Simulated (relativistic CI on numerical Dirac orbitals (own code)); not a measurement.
Electric-dipole transitions in Mt38+

These numbers are calculated, not measured: Dirac-Coulomb-Breit CI, KLI orbitals optimised for each configuration, model QED (radiative potential, 1s self-energy scaled to tabulated hydrogen-like ionisation energies), unscaled Slater integrals (own radial code, finite nucleus).

Configuration list (outside the closed core [Kr] 4d10 4f14): 5s2 5p6 5d3, 5s2 5p6 5d2 5f, 5s2 5p5 5d4, 5s2 5p6 5d2 5g, 5s2 5p6 5d2 6s, 5s2 5p5 5d3 5f, 5s 5p6 5d4, 5s2 5p6 5d 5f 6s, 5s2 5p6 5d2 6p, 5s2 5p5 5d3 5g, 5s 5p6 5d3 5f, 5s2 5p6 5d 5f 5g, 5s2 5p6 5d 6s 6p, 5s2 5p6 5d2 6d, 5s 5p6 5d3 5g, 5s2 5p6 5d2 7s, 5s2 5p6 5d2 6g, 5s 5p6 5d3 6s, 5s2 5p6 5d2 7d, 5s2 5p6 5d2 8s, 5s2 5p6 5d2 8d, 5s2 5p6 5d 5f2, 5s2 5p6 5f3, 5s2 5p6 5f2 5g, 5s2 5p6 5f2 6s, 5s2 5p5 5d 5f3, 5s2 5p6 5d 6s2, 5s2 5p6 5f 6s2, 5s2 5p6 5g 6s2, 5s2 5p5 5d 5f 6s2, 5s2 5p6 5d 6p2, 5s2 5p6 5f 6p2, 5s2 5p6 5g 6p2, 5s2 5p6 6s 6p2, 5s2 5p5 5d 5f 6p2. Double excitations out of closed p, d and f shells are left out; levels of such configurations are missing from the list, as are those of other unlisted configurations, and high levels can miss mixing partners. These lack a partner that the ground configuration has and come out too high: 5s2 5p6 5d2 6p, 5s2 5p5 5d3 5g, 5s 5p6 5d3 5f, 5s2 5p6 5d2 6d, 5s 5p6 5d3 5g.

```tsv
λ vac (Å)	Lower	Upper	A (s⁻¹)	log gf	S velocity/length
31.716	5s2 5p6 5d3 2G_7/2 [5]	5s2 5p5 5d4 2D°_5/2 [344]	4.94e+12	0.65	0.90
31.852	5s2 5p6 5d3 2H_9/2 [4]	5s2 5p5 5d4 2F°_7/2 [334]	7.56e+12	0.96	0.92
32.309	5s2 5p6 5d3 2D_3/2 [1]	5s2 5p5 5d4 4D°_1/2 [243]	1.20e+13	0.57	0.88
32.354	5s2 5p6 5d3 2D_5/2 [7]	5s2 5p5 5d4 2D°_5/2 [344]	6.10e+12	0.76	0.81
32.503	5s2 5p6 5d3 2D_5/2 [7]	5s2 5p5 5d4 2F°_7/2 [334]	2.95e+12	0.57	0.79
32.638	5s2 5p6 5d3 4F_5/2 [2]	5s2 5p5 5d4 2G°_7/2 [282]	2.13e+12	0.43	0.87
32.942	5s2 5p6 5d3 2G_7/2 [5]	5s2 5p5 5d4 2G°_7/2 [282]	3.40e+12	0.65	0.89
32.963	5s2 5p6 5d3 4F_5/2 [2]	5s2 5p5 5d4 4D°_3/2 [275]	4.54e+12	0.47	0.89
32.983	5s2 5p6 5d3 2H_9/2 [4]	5s2 5p5 5d4 2H°_9/2 [280]	5.31e+12	0.94	0.87
35.182	5s2 5p6 5d3 2D_3/2 [1]	5s2 5p6 5d2 6p 2D°_3/2 [230]	3.62e+12	0.43	0.85
47.986	5s2 5p6 5d3 2G_7/2 [5]	5s2 5p6 5d2 5f 2G°_9/2 [176]	1.28e+12	0.65	0.94
48.290	5s2 5p6 5d3 2D_3/2 [1]	5s2 5p6 5d2 5f 2F°_5/2 [99]	5.80e+12	1.08	0.89
48.428	5s2 5p6 5d3 4P_3/2 [3]	5s2 5p6 5d2 5f 2D°_5/2 [169]	1.35e+12	0.45	0.89
48.496	5s2 5p6 5d3 4F_5/2 [2]	5s2 5p6 5d2 5f 4G°_7/2 [162]	2.14e+12	0.78	0.88
48.509	5s2 5p6 5d3 2H_9/2 [4]	5s2 5p6 5d2 5f 2I°_11/2 [172]	3.84e+12	1.21	0.92
48.532	5s2 5p6 5d3 4F_5/2 [2]	5s2 5p6 5d2 5f 4P°_5/2 [161]	1.42e+12	0.48	0.89
48.757	5s2 5p6 5d3 2H_9/2 [4]	5s2 5p6 5d2 5f 2H°_11/2 [168]	1.88e+12	0.91	0.90
48.810	5s2 5p6 5d3 2G_7/2 [5]	5s2 5p6 5d2 5f 2H°_9/2 [167]	2.96e+12	1.02	0.86
48.819	5s2 5p6 5d3 4P_3/2 [3]	5s2 5p6 5d2 5f 4F°_3/2 [163]	3.12e+12	0.65	0.90
48.826	5s2 5p6 5d3 2D_3/2 [1]	5s2 5p6 5d2 5f 2D°_3/2 [95]	2.38e+12	0.53	0.91
48.871	5s2 5p6 5d3 4F_5/2 [2]	5s2 5p6 5d2 5f 4D°_5/2 [158]	1.36e+12	0.47	0.88
49.169	5s2 5p6 5d3 2G_7/2 [5]	5s2 5p6 5d2 5f 4G°_7/2 [162]	2.01e+12	0.77	0.87
49.392	5s2 5p6 5d3 2D_3/2 [1]	5s2 5p5 5d4 2P°_3/2 [92]	1.53e+12	0.35	0.87
49.738	5s2 5p6 5d3 4F_7/2 [8]	5s2 5p6 5d2 5f 2F°_7/2 [200]	1.89e+12	0.75	0.89
49.799	5s2 5p6 5d3 4F_7/2 [8]	5s2 5p6 5d2 5f 4G°_9/2 [199]	2.41e+12	0.95	0.90
49.888	5s2 5p6 5d3 2H_11/2 [13]	5s2 5p6 5d2 5f 2I°_13/2 [207]	4.40e+12	1.36	0.94
49.922	5s2 5p6 5d3 4F_9/2 [9]	5s2 5p6 5d2 5f 4G°_11/2 [201]	2.95e+12	1.12	0.92
50.146	5s2 5p6 5d3 4F_9/2 [9]	5s2 5p6 5d2 5f 4G°_9/2 [199]	1.99e+12	0.88	0.87
50.231	5s2 5p6 5d3 4P_5/2 [12]	5s2 5p6 5d2 5f 4P°_3/2 [203]	3.72e+12	0.75	0.91
50.248	5s2 5p6 5d3 2D_5/2 [14]	5s2 5p6 5d2 5f 2F°_7/2 [209]	2.56e+12	0.89	0.92
50.266	5s2 5p6 5d3 2F_7/2 [15]	5s2 5p6 5d2 5f 2G°_9/2 [208]	3.72e+12	1.15	0.91
50.320	5s2 5p6 5d3 4P_5/2 [12]	5s2 5p6 5d2 5f 2D°_5/2 [202]	2.27e+12	0.71	0.89
50.541	5s2 5p6 5d3 2H_11/2 [13]	5s2 5p6 5d2 5f 4G°_11/2 [201]	1.43e+12	0.82	0.86
50.580	5s2 5p6 5d3 2D_3/2 [16]	5s2 5p6 5d2 5f 2F°_5/2 [212]	3.24e+12	0.87	0.90
50.708	5s2 5p5 5d4 4P°_3/2 [20]	5s2 5p5 5d3 5f 2D_5/2 [268]	3.13e+12	0.86	0.91
50.945	5s2 5p6 5d3 4F_5/2 [2]	5s2 5p6 5d2 5f 2G°_7/2 [138]	9.85e+11	0.49	0.92
51.406	5s2 5p6 5d3 2H_9/2 [4]	5s2 5p6 5d2 5f 2G°_9/2 [141]	1.89e+12	0.87	0.88
54.651	5s2 5p6 5d3 2G_9/2 [17]	5s2 5p6 5d2 5f 2H°_11/2 [215]	2.91e+12	1.19	0.96
54.831	5s2 5p6 5d3 2P_3/2 [18]	5s2 5p6 5d2 5f 2F°_5/2 [217]	2.52e+12	0.83	0.91
55.049	5s2 5p6 5d3 2D_5/2 [19]	5s2 5p6 5d2 5f 2F°_7/2 [222]	2.88e+12	1.02	0.91
55.345	5s2 5p6 5d3 2G_9/2 [17]	5s2 5p6 5d2 5f 2G°_9/2 [213]	2.65e+12	1.08	0.90
55.428	5s2 5p6 5d3 2D_5/2 [19]	5s2 5p6 5d2 5f 2D°_5/2 [220]	2.69e+12	0.87	0.88
56.043	5s2 5p6 5d3 2G_9/2 [17]	5s2 5p5 5d4 2F°_7/2 [211]	2.37e+12	0.95	0.89
56.639	5s2 5p6 5d3 2H_11/2 [13]	5s2 5p6 5d2 5f 2H°_11/2 [168]	1.08e+12	0.80	0.85
57.546	5s2 5p6 5d3 2H_9/2 [4]	5s2 5p5 5d4 2F°_7/2 [91]	9.23e+11	0.56	0.89
```

Terms are leading LS components. Brackets give the number of a level in order of energy, since labels repeat. The list gives strong lines, with weight on those to low levels, among the lowest 400 of 8920 levels, so that lines to higher ones, which can be the strongest, are missing. Levels whose partners in the same complex of configurations lie outside the list can be far off, and so can their lines. Rates are taken at the computed energies, electric ones in the length gauge. A velocity-to-length ratio far from 1 marks an uncertain rate.

At this charge energies of transitions that change n are usually good to better than 1 %, and those within a shell (Δn = 0) to a few per cent. Terms inside the open d or f shell come out 10 to 20 % too wide with unscaled integrals.

LS names give the leading component of a level, which can be under half, so a name can repeat, a term be missing and a line seem to break the LS rules.

Time and hardware: the calculation behind this took 17 s on one thread of Intel Xeon Platinum 8375C (Ice Lake). The host was shared with other jobs, which can slow a run.
